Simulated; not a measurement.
Gas-phase electronic energies from the program, PBE0-D4/def2-TZVP geometries. CBS: MP2 limit from def2 TZ/QZ plus the TZ coupled-cluster correction, frozen cores. DFT in def2-TZVPP. B3LYP here is the variant with VWN-RPA as its local correlation; programs differ in this. Open shells (•) are unrestricted, without spin–orbit coupling. One conformer a species, not always the lowest.

`C#C[SiH2]C[SiH3]` → `[CH2][SiH3]`• + `C#C[SiH2]`•  (homolysis of the C–Si bond)

```csv
level,ΔE (kJ/mol),difference from CCSD(T)/CBS
PBE-D4,364.7,-23.7
r2SCAN-D4,349.1,-39.3
PBE0-D4,368.2,-20.2
B3LYP-D4,360.3,-28.1
ωB97X-V,386.5,-1.9
ωB97M-V,388.5,0.1
B2PLYP,364.3,-24.1
PBE,354.6,-33.8
r2SCAN,346.1,-42.3
PBE0,359.3,-29.1
B3LYP,344.4,-44.0
HF/def2-TZVPP,265.6,-122.8
MP2/def2-TZVPP,412.0,23.6
SCS-MP2/def2-TZVPP,407.1,18.7
CCSD/def2-TZVPP,367.7,-20.7
CCSD(T)/def2-TZVPP,377.7,-10.7
HF/def2-QZVPP,265.7,-122.7
MP2/def2-QZVPP,418.2,29.8
SCS-MP2/def2-QZVPP,414.1,25.7
HF/CBS(def2),265.7,-122.7
MP2/CBS(def2),422.7,34.3
CCSD/CBS(def2),378.4,-10.0
CCSD(T)/CBS,388.4,0
```

Largest T1 diagnostic among the species: 0.030.

From PBE to PBE0 (25 % exact exchange), in def2-TZVPP and without D4, ΔE moves by +4.6 kJ/mol. In def2-TZVPP, CCSD(T) changes the Hartree–Fock value by +112.1 kJ/mol (the triples alone add +10.0 kJ/mol) and MP2 changes it by +146.4 kJ/mol; breaking electron pairs costs correlation energy, which Hartree–Fock lacks.

CCSD(T)/CBS has its own doubt, a few kJ/mol and more with outer-core shells, so smaller differences from it don't rank the levels.

Wall times of runs on species here (6 to 13 atoms): PBE-D4/def2-TZVPP single point (3 runs), 2 to 3.1 s each on 2 to 4 threads; r2SCAN-D4/def2-TZVPP single point (3 runs), 4.7 to 6 s each on 2 to 4 threads; PBE0-D4/def2-TZVP relaxation (3 runs), 9.5 to 21 s each on 2 to 4 threads; PBE0-D4/def2-TZVP vibrational analysis (2 runs), 43 to 50 s each on 2 threads. The processor was Arm Neoverse V1 (where recorded). Some hosts were shared, so the times are rough. The program was a development build.
